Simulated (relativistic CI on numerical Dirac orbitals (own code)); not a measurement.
Radial Dirac CI calculation of Cm: levels, rates and radial parameters.

Command:

```sh
python run_levels.py task.json out
```

Input:

```
atom Cm  Z=96  charge=0  electrons=96
nucleus A=247  rms_radius_fm=5.8153
hamiltonian dirac-coulomb  breit=on  qed=on  c_scale=1
orbitals kli  potential=per-configuration
slater_scale 0.85
correlation p86
mixing on
configurations
  [Rn] 5f7 6d 7s2
  [Rn] 5f8 7s2
  [Rn] 5f7 7s2 7p
  [Rn] 5f8 6d 7s
  [Rn] 5f9 7s
  [Rn] 5f7 6f 7s2
  [Rn] 5f9 6d
  [Rn] 5f7 7s2 8p
  [Rn] 5f7 7s2 8s
  [Rn] 5f7 7s2 9s
  [Rn] 5f7 7s2 8d
  [Rn] 5f7 7s2 7d
  [Rn] 5f7 7s2 10s
end
```

Hardware: one thread of Neoverse-V1, on a shared host. Rates were computed among at most 60 levels.

Question: How large is the problem, and how long does it take?

Answer: 27293 determinants at the lowest M give 27293 levels; 211 SCF iterations in all; about 110 s of CPU and 2 GiB at the peak.
